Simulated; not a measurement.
The numbers below are computed, except where a source is named.
Kinetic energies: the exact non-interacting value of the Kohn-Sham orbitals and orbital-free approximations, as 100 (|E| - |E exact|)/|E exact|, negative where the magnitude is too small. Species: C4+ [He]; Am [Rn] 5f7 7s2. Level of theory: non-relativistic Kohn-Sham, LDA (Slater exchange, Perdew-Wang correlation), spin-polarised, spherical densities, point nucleus (a radial shooting solver on a logarithmic mesh with Libxc functionals). Every spin shell is full or empty, so the densities are truly spherical. Functionals are evaluated on that one density, not self-consistently.

functional           C4+       Am
exact (hartree)  31.9187  27682.5
Thomas-Fermi       -8.97    -4.35
von Weizsacker     0.00   -66.61
TF + vW           +91.03   +29.04
TF + vW/9          +2.14    -0.64
TF + vW/5         +11.03    +2.32
LC94               +1.69    +0.04
APBEK              +1.55    +0.06
revAPBEK           +2.44    +0.18
Thakkar            +1.91    -0.82
Pearson            -2.85    -0.78
LKT               +61.75   +14.92
PG1               +54.34   +11.61
DePristo-Kress     +2.24    -0.19
Ernzerhof          +5.90    -0.45

Time and hardware: of two timed runs behind this, the shorter needed 0.06 s of wall time and the longer 0.33 s, on one thread (processor not recorded).
